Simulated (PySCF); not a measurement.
**From a computed spectrum to the compound**

A species of 5 atoms with charge 0 has these harmonic modes (PBE0, small Gaussian bases with core potentials, PySCF 2.14.0):

```tsv
cm⁻¹	km/mol	symmetry
111	8.2	b1
345	59.3	a1
349	6.6	b2
683	0.1	b2
757	54.6	a1
842	25.1	b1
1004	82.9	a1
1151	333.6	b2
1864	705.9	a1
```

Problem. Which species is it, and in which structure?

Solution. Tm(CO3) (singlet in the valence; each metal's 4f electrons, 13 of them, lie in its core potential, out of spins and levels):
```xyz
5

Tm    0.0000    0.0000   -0.6585
O     1.1146    0.0000    1.1785
O    -1.1146    0.0000    1.1785
C     0.0000    0.0000    1.9386
O     0.0000    0.0000    3.1436
```
Ideal gas at 298.15 K and 1 bar: S = 316.1 J/(mol K), Cp = 66.3 J/(mol K), H − H(0 K) = 14.6 kJ/mol (rigid rotor, harmonic modes, spin degeneracy alone, that of the 4f electrons in the core included). An lcecp potential fixes the number of 4f electrons, so in runs with it no electron can move into or out of that shell.
 Other answers can fit too; this one was computed.

Run time: the PySCF run behind this (5 atoms in its input) needed 26 s of wall time on 2 threads of Intel Xeon 6975P-C (Granite Rapids). The host was shared with other jobs, which can slow a run.
